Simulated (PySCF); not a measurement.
H₄Al₂F₂O₄, singlet, at a GFN2-xTB geometry (such geometries of metal compounds can be far from the true shape). Base run: HF/STO-3G (PySCF).

The PySCF input:
```python
from pyscf import gto, scf

mol = gto.Mole()
mol.atom = '''
    Al    1.35802016    0.01634405   -0.02034823
    Al   -1.35802016   -0.01634405    0.02034823
    F    -0.01434739    1.19837546    0.00502590
    O     2.07830970    0.01884421    1.43971609
    H     2.36678436    0.01854016    2.33571943
    O     2.09992097    0.03132440   -1.47436273
    H     2.17978210    0.03621964   -2.41360397
    F     0.01434739   -1.19837546   -0.00502590
    O    -2.09992097   -0.03132440    1.47436273
    H    -2.17978210   -0.03621964    2.41360397
    O    -2.07830970   -0.01884421   -1.43971609
    H    -2.36678436   -0.01854016   -2.33571943
'''
mol.basis = 'sto-3g'
mol.verbose = 4
mol.build()

mf = scf.RHF(mol)
mf.kernel()
mf.analyze()
```

Each row names what was changed in the base input (with any setting that the change needs).

```
change                                                                            ΔE vs base (µEh)  SCF cycles
--------------------------------------------------------------------------------  ----------------  ----------
base                                                                                           0.0           8
damp = 0.5; diis_start_cycle = 5                                                               0.0          10
diis = off; damp = 0.6 (with mf.diis_start_cycle = 200; with mf.max_cycle = 150)               0.0          27
solver = newton                                                                                0.0           -
diis = off; damp = 0.3 (with mf.diis_start_cycle = 200; with mf.max_cycle = 150)               0.0          15
conv_tol = 1e-11                                                                               0.0           9
diis_space = 12                                                                                0.0           8
DIIS = EDIIS                                                                                   0.0          17
conv_tol = 1e-6                                                                                0.0           6
diis = off (with mf.max_cycle = 100)                                                           0.0           9
conv_tol = 1e-12                                                                               0.0          17
level_shift = 0.1 (with mf.max_cycle = 100)                                                    0.0           9
conv_tol_grad = 1e-7                                                                           0.0          11
```
